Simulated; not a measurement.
Reactions of C$_{3}$H$_{9}$F$_{2}$NSeZr (`C[Se][Zr]([F])([F])[N](C)C`).

Isolated molecules relaxed with PBE0-D4/def2-TZVP; ΔE leaves out vibrations. CBS: MP2 limit from def2 TZ/QZ plus the TZ coupled-cluster correction, frozen cores. This one scheme is used for every species. DFT in def2-TZVPP. Elements past krypton have def2 core potentials. For Ga, I, In, Se, Ti, V, Zr outer-core shells are correlated without core-valence functions, which leaves a few kJ/mol of doubt a bond. Scalar relativity is left out up to krypton. One conformer a species, not always the lowest. Close contacts that the SMILES don't draw, and that count in the energies: H···Zr 2.72 Å in `C[Se][Zr]([F])([F])[Cl]`.

| reaction | LDA (SPW92) (kcal/mol) | ωB97X-V (kcal/mol) | revPBE-D4 (kcal/mol) | B97M-V (kcal/mol) | CCSD(T)/CBS(def2) (kcal/mol) |
| --- | --- | --- | --- | --- | --- |
| `C[Se][Zr]([F])([F])[N](C)C` + HI → `C[N](C)[Zr]([F])([F])[I]` + `C[SeH]` | -14.4 | -16.1 | -13.5 | -15.3 | -15.4 |
| `C[Se][Zr]([F])([F])[N](C)C` + `CC(C)(C)N` → `C[N](C)[Zr]([F])([F])[NH]C(C)(C)C` + `C[SeH]` | 5.9 | 5.9 | 7.0 | 6.1 | 6.9 |
| `C[Se][Zr]([F])([F])[N](C)C` + `[F][In]([F])[I]` → `C[N](C)[Zr]([F])([F])[I]` + `C[Se][In]([F])[F]` | -10.0 | -9.3 | -8.6 | -8.8 | -8.9 |
| `C[Se][Zr]([F])([F])[N](C)C` + `[Cl][Ti]([Cl])([Cl])[I]` → `C[Se][Ti]([Cl])([Cl])[Cl]` + `C[N](C)[Zr]([F])([F])[I]` | -7.2 | -8.5 | -6.8 | -7.6 | -8.3 |
| `C[Se][Zr]([F])([F])[N](C)C` + `CC(C)(C)[N]=[V]([OH])([Cl])[Cl]` → `C[Se][Zr]([F])([F])[Cl]` + `C[N](C)[V]([OH])([Cl])=[N]C(C)(C)C` | -8.4 | -7.2 | -6.1 | -8.7 | -9.4 |
| `C[Se][Zr]([F])([F])[N](C)C` + HCl → `C[Se][Zr]([F])([F])[Cl]` + `CNC` | -19.7 | -21.0 | -18.7 | -22.9 | -19.5 |
| `C[Se][Zr]([F])([F])[N](C)C` + `[F][GaH2]` → `C[Se][GaH2]` + `C[N](C)[Zr]([F])([F])[F]` | -24.3 | -23.2 | -22.8 | -22.8 | -22.0 |
| `C[Se][Zr]([F])([F])[N](C)C` + `C#CF` → `C#C[Se]C` + `C[N](C)[Zr]([F])([F])[F]` | -40.5 | -45.5 | -43.6 | -45.7 | -44.9 |
| `C[Se][Zr]([F])([F])[N](C)C` + H–F → `C[N](C)[Zr]([F])([F])[F]` + `C[SeH]` | -18.8 | -22.2 | -18.3 | -22.2 | -16.5 |

Largest T1 diagnostic: 0.025, for `CC(C)(C)[N]=[V]([OH])([Cl])[Cl]`, so its coupled-cluster energy is less sure.

Wall times of runs on species here (2 to 27 atoms): revPBE-D4/def2-TZVPP single point (21 runs), 0.15 to 13 s each on 2 to 11 threads, plus one NVIDIA H100 GPU for 8 of the runs; PBE0-D4/def2-TZVP vibrational analysis (17 runs), 1.2 s to 5.1 min each on 2 to 4 threads, plus one NVIDIA H100 GPU for 4 of the runs. They ran on various AMD EPYC, Arm Neoverse and Intel Xeon processors (where recorded). Some hosts and some GPUs were shared, so the times are rough. The program was a development build.
